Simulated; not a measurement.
Reactions of BClH6Si2, SMILES `B[SiH2][SiH2]Cl`.

Gas-phase electronic energies from the program, PBE0-D4/def2-TZVP geometries. CBS: MP2 limit from def2 TZ/QZ plus the TZ coupled-cluster correction, frozen cores. This one scheme is used for every species. Double bonds are as drawn, so ΔE can hold a change between cis and trans. Each species was taken in one conformer, which may not be the lowest. Close contacts that the SMILES don't draw, and that count in the energies: Cl···B 2.28 Å in `B[SiH2][SiH2]Cl`.

Problem. Order these by ΔE at CCSD(T)/CBS, lowest first. (Best estimate.)
A. `B[SiH2][SiH2]Cl` + `O[SiH2]O[SiH2]F` → `O[SiH2][SiH2][SiH2]Cl` + `BO[SiH2]F`
B. `B[SiH2][SiH2]Cl` + CH₃NH₂ → `BNC` + `[SiH3][SiH2]Cl`
C. `B[SiH2][SiH2]Cl` + `CC(N)F` → `BNC(C)F` + `[SiH3][SiH2]Cl`
D. `B[SiH2][SiH2]Cl` + `O[SiH2][SiH3]` → `O[SiH2][SiH2]Cl` + `B[SiH2][SiH3]`
E. `B[SiH2][SiH2]Cl` + `C=CCN[SiH3]` → `BN([SiH3])CC=C` + `[SiH3][SiH2]Cl`
F. `B[SiH2][SiH2]Cl` + `OBF` → `B[SiH2]OBF` + `[SiH3]Cl`
G. `B[SiH2][SiH2]Cl` + `C=C/C(F)=C\F` → `F[SiH2][SiH2]Cl` + `B/C=C(\F)C=C`

Solution. G (-66.5 kcal/mol), B (-43.0 kcal/mol), E (-40.7 kcal/mol), C (-38.8 kcal/mol), F (-19.7 kcal/mol), A (-5.8 kcal/mol), D (-2.7 kcal/mol).

Largest T1 diagnostic: 0.014, for `B[SiH2][SiH3]`.

Wall times of runs on species here (5 to 16 atoms): PBE0-D4/def2-TZVP relaxation (20 runs), 4.4 to 78 s each; PBE0-D4/def2-TZVP vibrational analysis (17 runs), 13 s to 4.2 min each. They ran on 2 to 4 threads of various AMD EPYC, Arm Neoverse and Intel Xeon processors (where recorded). Some hosts were shared with other jobs. The program was a development build.
